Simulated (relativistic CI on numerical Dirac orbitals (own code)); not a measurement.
# Charge states of californium

Calculated at this level of theory: Dirac-Coulomb-Breit CI, separate exchange-only KLI orbitals for each configuration, QED by a radiative potential, valence Slater integrals scaled by 0.9 (own radial code, finite nucleus).

Each species is treated in one configuration, given outside its closed core. Radial values are for the open shell of highest l, unscaled and averaged over j; ζ includes the Breit term. Labels give the leading LS character, summed over repeated terms.

| Ion | Configuration | Its lowest level | LS weight (%) | ζ (cm⁻¹) | g_J | g√(J(J+1)) | Next level | E (cm⁻¹) |
| --- | --- | --- | --- | --- | --- | --- | --- | --- |
| Cf52+ | 4d10 | 1S_0 | 100 |  |  | 0.00 |  |  |
| Cf53+ | 4d9 | 2D_5/2 | 100 | 245100 | 1.192 | 3.53 | 2D_3/2 | 613850 |
| Cf54+ | 4d8 | 3F_4 | 84 | 248100 | 1.201 | 5.37 | J = 2 (mixed) | 38601 |
| Cf55+ | 4d7 | ? | ? | ? | ? | ? | ? | ? |
| Cf56+ | 4d6 | J = 4 (mixed) | 42 | 254300 | 1.214 | 5.43 | J = 2 (mixed) | 36017 |
| Cf57+ | 4d5 | J = 5/2 (mixed) | 28 | 257500 | 1.228 | 3.63 | J = 5/2 (mixed) | 578800 |
| Cf58+ | 4d4 | 3P_0 | 62 | 260600 |  | 0.00 | 5D_1 | 606860 |
| Cf59+ | 4d3 | J = 3/2 (mixed) | 43 | 263800 | 0.757 | 1.47 | 4F_5/2 | 616930 |
| Cf60+ | 4d2 | 3F_2 | 70 | 267000 | 0.775 | 1.90 | 3P_0 | 103290 |
| Cf61+ | 4d | 2D_3/2 | 100 | 270200 | 0.789 | 1.53 | 2D_5/2 | 677020 |
| Cf62+ | 3d10 4s2 4p6 | 1S_0 | 100 |  |  | 0.00 |  |  |
| Cf63+ | 3d10 4s2 4p5 | 2P°_3/2 | 100 | 2.324e+06 | 1.323 | 2.56 | 2P°_1/2 | 3.4875e+06 |
| Cf64+ | 3d10 4s2 4p4 | 3P_2 | 68 | 2.346e+06 | 1.328 | 3.25 | 1S_0 | 103510 |
| Cf65+ | 3d10 4s2 4p3 | J = 3/2 (mixed) | 49 | 2.368e+06 | 1.333 | 2.58 | 4S°_3/2 | 3.4738e+06 |
| Cf66+ | 3d10 4s2 4p2 | 3P_0 | 68 | 2.389e+06 |  | 0.00 | 3P_1 | 3.5171e+06 |
| Cf67+ | 3d10 4s2 4p | 2P°_1/2 | 100 | 2.411e+06 | 0.650 | 0.56 | 2P°_3/2 | 3.6175e+06 |
| Cf68+ | 3d10 4s2 | 1S_0 | 100 |  |  | 0.00 |  |  |
| Cf69+ | 3d10 4s | 2S_1/2 | 100 |  | 1.986 | 1.72 |  |  |
| Cf70+ | 3d10 | 1S_0 | 100 |  |  | 0.00 |  |  |
| Cf71+ | 3d9 | 2D_5/2 | 100 | 822100 | 1.179 | 3.49 | 2D_3/2 | 2.0595e+06 |
| Cf72+ | 3d8 | 3F_4 | 83 | 833400 | 1.186 | 5.30 | J = 2 (mixed) | 104570 |
| Cf73+ | 3d7 | 4F_9/2 | 52 | 844900 | 1.189 | 5.92 | J = 3/2 (mixed) | 153940 |
| Cf74+ | 3d6 | J = 4 (mixed) | 43 | 856500 | 1.194 | 5.34 | J = 2 (mixed) | 100490 |
| Cf75+ | 3d5 | J = 5/2 (mixed) | 29 | 868200 | 1.203 | 3.56 | J = 5/2 (mixed) | 2.0205e+06 |

Q: Fill in the row of Cf55+.

A: Its lowest level 4F_9/2; LS weight (%) 53; ζ (cm⁻¹) 251200; g_J 1.206; g√(J(J+1)) 6.00; Next level J = 3/2 (mixed); E (cm⁻¹) 56048.

Run times: 24 timed runs behind this needed 0.06 to 0.096 s of wall time each (median 0.08 s), on one thread (processor not recorded).
